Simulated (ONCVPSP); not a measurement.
**Building the ONCV potential for Ge (Z = 32) (PBE, scalar-relativistic).**

Ge, optimised norm-conserving Vanderbilt (ONCV), made with ONCVPSP 4.0.1 (PBE, scalar-relativistic). Core [Ar], reference 3d10 4s2 4p2. Waves: 4s: rc 0.65 bohr, ncon 3, nbas 6, qcut 10.6 1/bohr, 2 projectors, debl 0.8 Ha; 4p: rc 1.65 bohr, ncon 4, nbas 7, qcut 5.9 1/bohr, 1 projector; 3d: rc 0.85 bohr, ncon 4, nbas 8, qcut 20.7 1/bohr, 2 projectors, debl 0.4 Ha; f scattering state at 0.35 Ha: rc 1.65 bohr, ncon 4, nbas 8, qcut 7.3 1/bohr, 3 projectors, debl 1.7 Ha. Local part: polynomial inside 0.60 bohr (lpopt 5, dvloc0 6 Ha). Core correction: Teter function, fcfact 3.75, rcfact 1.5.

All-electron outer shells of the reference configuration (PBE, scalar-relativistic, ld1.x):

```
shell  level (eV)  outermost node (bohr)  outermost maximum (bohr)
   3s     -168.49                   0.26                      0.54
   3p     -115.62                   0.23                      0.54
   3d      -29.31                      –                      0.50
   4s      -11.73                   0.77                      1.75
   4p       -3.90                   0.82                      2.22
```

Question: Is a potential produced?

Answer: No. ONCVPSP 4.0.1 stopped with "oncvpsp: lschvkbb ERROR 1 0 100": the bound-state solver with the separable projectors failed. The 4s radius of 0.65 bohr lies inside the outermost node of the all-electron wave at 0.77 bohr.

Time and hardware: the ONCVPSP run behind this lasted 1.9 s of wall time on one thread (processor not recorded).
